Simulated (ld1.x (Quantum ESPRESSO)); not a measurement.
**Pseudopotential generation for dysprosium (Dy): TM, LDA (PZ), fully relativistic.**

ld1.x (Quantum ESPRESSO) 7.5 input, shortened:

```
&input
   title='Dy', zed=66., rel=2, dft='PZ', iswitch=3,
   config='[Xe] 4f10 5d0 6s2 6p0', rel_dist='average'
 /
 &inputp
   pseudotype=2, tm=.true., lloc=3,
   nlcc=.true., new_core_ps=.true.
 /
4
6S  1  0   2.00   0.00  3.25  3.25  0.0
5P  2  1   6.00   0.00  2.40  2.40  0.0
5D  3  2   0.00   0.00  2.70  2.70  0.0
4F  4  3  10.00   0.00  0.95  0.95  0.0
 &test
   configts(1)='4f10 5p6 5d0 6s2 6p0'
 /
```

Open shells are filled in proportion to 2j + 1 (rel_dist='average').

All-electron outer shells of the reference configuration (LDA (PZ), scalar-relativistic, ld1.x):

```
shell  level (eV)  outermost node (bohr)  outermost maximum (bohr)
   4d     -152.87                   0.26                      0.53
   5s      -49.06                   0.63                      1.16
   5p      -25.47                   0.67                      1.33
   6s       -3.90                   1.57                      3.40
   4f       -3.32                      –                      0.54
   5d       -1.34                   0.76                      2.14
   6p       -1.21                   1.92                      4.76
```

Task: Does this generation succeed?

Result: No. ld1.x (Quantum ESPRESSO) 7.5 stopped with "run_pseudo: Errors in PS-KS equation": the pseudo-atom solver did not find the valence states with the expected number of nodes, which is the usual sign of a ghost state. Before that it printed "Warning: n=1, l=0 expected 0 nodes, found 1".

Time and hardware: the calculation behind this lasted 1.3 s of wall time on one thread (processor not recorded).
